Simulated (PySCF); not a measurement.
Molecule: SMILES C#C[C@@H]([SiH3])[C@H](C)[SiH3], C$_{5}$H$_{12}$Si$_{2}$.

Cartesian coordinates in Å; atom numbers follow the order of the lines, from 1:
```xyz
19

C     0.4360    2.7960   -0.9683
C     0.5183    1.6233   -0.7371
C     0.6323    0.2253   -0.3925
Si    2.2766    0.0118    0.5805
C    -0.6309   -0.2380    0.3557
C    -0.4714   -1.6568    0.8938
Si   -2.1697   -0.1285   -0.7756
H     0.3522    3.8161   -1.1971
H     0.7164   -0.3449   -1.3265
H     2.0937    0.5053    1.9462
H     2.6693   -1.3996    0.5969
H     3.3118    0.7873   -0.1018
H    -0.7702    0.4337    1.2109
H    -0.2331   -2.3475    0.0865
H     0.3251   -1.7125    1.6358
H    -1.3935   -1.9931    1.3653
H    -2.3517    1.2298   -1.2779
H    -1.9763   -1.0547   -1.8965
H    -3.3445   -0.5436   -0.0053
```

Frames of a GFN2-xTB Langevin trajectory at 600 K; GIAO PBE0/pcSseg-1 shieldings in PySCF 2.14.0 with density-fitted response routines, gas phase, non-relativistic; equivalent atoms averaged within each frame.

References, each an isolated molecule treated in the same way: TMS for ¹³C (186.93 ppm) and ²⁹Si (349.16 ppm) and ¹H (31.72 ppm). The references are static minima.

How do the shifts (ppm) fluctuate along the trajectory?

Results:


```csv
time (fs),C2,C1,C3,C5,C6,Si4,Si7,H17/H18/H19,H10/H11/H12,H8
250,92.1,81.6,17.0,15.3,14.2,-51.3,-68.4,4.55,4.49,3.64
425,99.1,84.1,25.2,32.1,27.4,-78.6,-48.5,4.38,4.23,1.21
625,94.3,76.4,17.9,25.8,25.4,-60.9,-42.2,5.07,4.66,2.37
800,100.8,84.2,26.7,28.4,23.4,-77.6,-67.5,3.75,3.96,3.07
1000,95.6,78.1,28.6,24.7,28.2,-68.4,-65.8,3.78,4.34,1.77
mean of frames,96.4,80.9,23.1,25.3,23.7,-67.4,-58.5,4.31,4.34,2.41
standard deviation,3.5,3.5,5.3,6.2,5.6,11.5,12.2,0.56,0.27,0.98
```

5 frames give an uncertainty of the mean of about the standard deviation over 2.2 at best, since frames this close in time may not be independent; classical motion lacks zero-point vibration, and the reference would need the same averaging.

Run times: 5 timed runs behind this (PBE0/pcSseg-1 NMR shielding; inputs of 19 atoms) needed 27 s of wall time each, on one thread of Arm Neoverse V1. The hosts were shared, so the times are rough.
